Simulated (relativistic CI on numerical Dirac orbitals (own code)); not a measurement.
# What each ingredient does to the levels of Lv LXXXIV

Base calculation: Dirac-Coulomb-Breit CI, separate exchange-only KLI orbitals for each configuration, model QED, unscaled Slater integrals.

CI space (outside the closed core [Ar] 3d10): 4s²4p³, 4s²4p²4d, 4s4p⁴, 4s²4p4d², 4s²4p²4f, 4p⁵, 4s4p³4d, 4s²4p4f², 4s4p³4f, 4s²4p4d4f, 4p³4d², 4s4p²4d², 4p³4f², 4p⁴4d, 4s4p²4d4f, 4p⁴4f. Levels of other configurations are missing.

Variants: (1) P86 correlation estimate; (2) configuration mixing switched off; (3) only the first 3 configurations. Shifts of the energy above 4s²4p³ ²P°3/2, in eV, for the lowest level and the first level of each name with at least 55 % of one term (blank where a level changes its place among those of its configuration and J or its character, or is not in the variant):

```tsv
Level	Base	Δ(1)	Δ(2)	Δ(3)
4s²4p³ ²P°3/2	0.00	0.00	0.00	0.00
4s²4p³ ⁴S°3/2	1165.88	0.00	+0.82	+0.82
4s²4p³ ²D°5/2	1174.77	0.00	+1.21	+1.21
4s²4p³ ²P°1/2	1188.25	0.00	+2.01	+2.01
4s4p⁴ ⁴P5/2	1389.25	+0.04	+3.47	-0.78
4s4p⁴ ²S1/2	1418.66	+0.04	+7.03	+0.22
4s²4p²4d ⁴D1/2	1480.15	+0.21	-0.26	-0.14
4s²4p²4d ²G7/2	1488.07	+0.21	-0.16	-0.16
4s²4p²4d ²G9/2	1690.03	+0.21	-0.34	-0.34
4s²4p²4d ²F7/2	1718.06	+0.21	+0.62	+0.62
4s²4p²4f ⁴F°3/2	2034.45	-0.06	-1.07	
4s²4p²4f ²P°1/2	2055.49	-0.08	-0.82
```

At this charge energies of transitions that change n are usually good to better than 1 %, and those within a shell (Δn = 0) to a few per cent.

Ionisation energy from the two ground configurations alone: base 7239.49 eV; P86 correlation estimate 7241.07 eV.

LS names give the leading component of a level, which can be under half, so a name can repeat, a term be missing and a line seem to break the LS rules.

Time and hardware: 4 timed runs behind this took 0.08 to 0.77 s of wall time each, on one thread (processor not recorded).
